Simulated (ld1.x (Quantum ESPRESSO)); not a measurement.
**What the settings do to the TM potential of Fm (Z = 100)**

Base potential:

| Item | Value |
| --- | --- |
| Element | fermium (Fm) |
| Generator | ld1.x (Quantum ESPRESSO) 7.5 |
| Type | norm-conserving Troullier–Martins (Kleinman–Bylander form) |
| Functional | LDA (PZ) |
| Relativity | scalar-relativistic |
| Frozen core | [Xe] 4f14 5d10 6s2 |
| Valence charge | 20 |
| Reference configuration | 5f12 6p6 6d0 7s2 7p0 |
| Partial waves | 7s (bound): rc 2.30 bohr; 6p (bound): rc 1.65 bohr; 5f (bound): rc 1.40 bohr; 6d (bound, empty): rc 0.70 bohr |
| Local potential | the d channel |
| Core correction | Bessel-smoothed model core, default radius (core density twice the valence density) |

Cutoffs, loose and tight: the cutoffs (Ry, on a coarse ladder) from which the occupation-weighted sum of valence levels, in a spherical-Bessel basis at the reference potential, stays within 10 and 1 mRy of its value at 400 Ry. They do not see the model core or the augmentation charge, which bear on the density cutoff. Test errors are all-electron minus pseudo excitation energies from the reference, over the configurations 5f12 6p6 6d0 7s1 7p0; 5f12 6p6 6d0 7s0 7p0; 5f11 6p6 6d0 7s0 7p0; 5f13 6p6 6d0 7s0 7p0; 5f12 6p6 6d0 7s1 7p1; 5f11 6p6 6d1 7s2 7p0; 5f12 6p6 6d0 7s0 7p1 (two spin-polarised tests are not counted in the largest error). A dash means not determined; rows that change the core or the reference have their own tests. The largest error is taken over the tests solved by every variant that gives reliable tests at all: 5f11 6p6 6d0 7s0 7p0; 5f12 6p6 6d0 7s0 7p0; 5f12 6p6 6d0 7s1 7p0.

A true bound ghost makes a file unfit for plane-wave use even where its test errors are small: the radial tests pick states by their node count and pass the ghost by. Where a test does run into it, the solver fails or the error is huge.

For the base: The 6d radius (0.70 bohr) lies inside the outermost node of the all-electron wave (0.91 bohr), which a nodeless pseudo-wave cannot match soundly.

The default core radius of the base comes out at 0.81 bohr.

On the changes marked as counting shells twice: ld1.x takes every shell without a wave as core, so the model core holds the marked electrons as well and exchange and correlation see them twice. This cancels in the reference configuration, but the file is broken for other ones, and its errors say nothing about a proper core correction.

| change | outcome | cutoff, loose | cutoff, tight | bound ghosts | largest test error (meV) |
| --- | --- | --- | --- | --- | --- |
| base | generated | 160 Ry | 230 Ry | s, d (extra level of the local part), p | -24 |
| wave 7s (bound): rc 2.30 bohr becomes 7s (bound): rc 2.20 bohr | generated | 160 Ry | 230 Ry | s, d (extra level of the local part), p | -70 |
| wave 5f (bound): rc 1.40 bohr becomes 5f (bound): rc 1.88 bohr | generated | 110 Ry | 180 Ry | s, d (extra level of the local part), p | -23 |
| local potential all-electron potential smoothed inside 0.60 bohr (lloc = -1) | generated | 160 Ry | 200 Ry | s, p, d | -38 |
| wave 6d (bound): rc 0.70 bohr becomes 6d (bound): rc 0.56 bohr | generated | 160 Ry | 230 Ry | s, p, d (extra level of the local part) | +61 |
| core correction Bessel-smoothed model core inside 0.42 bohr | generated | 160 Ry | 230 Ry | s, d (extra level of the local part), p | -24 |
| core [Xe] 4f14 5d10, valence charge 22; reference 5f12 6s2 6p6 6d0 7s1.5 7p0; waves now 6p (bound): rc 1.45 bohr; 6d (bound): rc 4.05 bohr; 5f (bound): rc 1.05 bohr; 6s (bound): rc 1.50 bohr; local potential the s channel; core correction a·sin(br)/r model core inside 0.75 bohr (7s counted twice) | generated | 200 Ry | 300 Ry | none | -704 |

Run times: 7 timed runs behind this took 2.9 to 4.7 s of wall time each (median 3 s), on one thread (processor not recorded).
